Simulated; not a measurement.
La II, 56 electrons, occupied as [Kr] 4d10 5s1.5 5p6 5d2 6d0.5 (fractional occupations, a model configuration). All-electron calculation, scalar-relativistic Kohn-Sham, BLYP, spin-polarised, spherical densities, finite nucleus; open shells are filled with parallel spins first (spin-orbit coupling, left out, can overturn this in heavy ions); Fermi nuclear charge, rms radius 4.855 fm. Program: a radial shooting solver on a logarithmic mesh with Libxc functionals.

Normalised radial functions P(r) = r R(r), r in bohr:

```
   r/bohr * 5s down (the largest magnitude, 0.903, reaches the edge; | marks zero)
 0.003239                             |  *
 0.004496                             |  *
 0.006241                             |   *
 0.008664                             |   *
  0.01203                             |   *
  0.01656                             |   *
  0.02299                             | *
  0.03192                             *
  0.04431                         *   |
  0.06151                      *      |
  0.08539                       *     |
   0.1176                            *|
   0.1632                             |      *
   0.2266                             |         *
   0.3146                             |*
   0.4367                *            |
   0.6062                *            |
   0.8348                             |     *
    1.159                             |                        *
    1.609                             |                          *
    2.233                             |              *
      3.1                             |    *
    4.269                             |*
    5.926                             *
    8.227                             *
    11.42                             *
    15.85                             *
    22.01                             *
```

5s down: eigenvalue -45.530 eV, 4 radial nodes at r = 0.0309, 0.122, 0.323, 0.772 bohr, <r> = 1.54 bohr, 90 % of the charge inside 2.22 bohr.

Run time: the calculation behind this took 0.25 s of wall time on one thread of Arm Neoverse V2. The host was shared with other jobs, which can slow a run.
